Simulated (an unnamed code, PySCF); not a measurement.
This triplet is an excited state, 2.52 eV above the relaxed singlet at the level frozen-core CCSD(T)/cc-pVTZ // PBE0-D3(BJ)/def2-TZVP (unnamed code).

Cartesian coordinates (Å):
```xyz
5

C      2.4177    -0.2172     0.2175
N      1.3146     0.0612    -0.0966
Si    -0.2354     0.5234    -0.6504
O     -1.5130     0.2290     0.3375
H     -1.9839    -0.5964     0.1920
```
Charge 0, spin multiplicity 3.

### Question
What total energy, highest occupied spin orbital and dipole moment does PBE0-D3(BJ)/def2-TZVP run with PySCF give?

### Answer

The total energy is -12458.93 eV and the highest occupied spin orbital is -5.51 eV. The dipole moment is 3.64 D.
